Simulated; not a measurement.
A geometry optimisation was started from the structure below. Boric acid (intended: SMILES OB(O)O), torsions set: O1-B2-O3-H6 = 180 deg, O1-B2-O4-H7 = -60 deg.

```xyz
7

O     -1.1297    -0.7965    -0.1564
B     -0.0093    -0.0452    -0.1117
O     -0.1428     1.3148     0.0166
O      1.1835    -0.6887    -0.1962
H     -1.9331    -0.2824    -0.0847
H      0.6608     1.8316     0.0467
H      1.3706    -1.3338     0.4855
```
Charge 0, spin multiplicity 1.

Problem. Does this structure survive relaxation with PBE0/def2-TZVP, restricted as run, and what comes out?

Solution. After 7 energy evaluations the energy has fallen by 7.02 kcal/mol and the intended bonds are there. The end point (C3h): minimum. The set torsions now read 180, 0°.

Final geometry:
Bonds (Å): O1–B2 1.366, O1–H5 0.960, B2–O3 1.366, B2–O4 1.366, O3–H6 0.960, O4–H7 0.960; angles (°): B2–O1–H5 112.2, O1–B2–O3 120.0, O1–B2–O4 120.0, O3–B2–O4 120.0, B2–O3–H6 112.2, B2–O4–H7 112.2.

Bonds are judged by distance (1.2 times the sum of covalent radii, 1.32 for bridging hydrogen, 1.5 where pieces are held stiffly; atoms across a flat four-ring of two O, N, S or halogen bridges, and doubly bridged s-block atoms, are not joined).
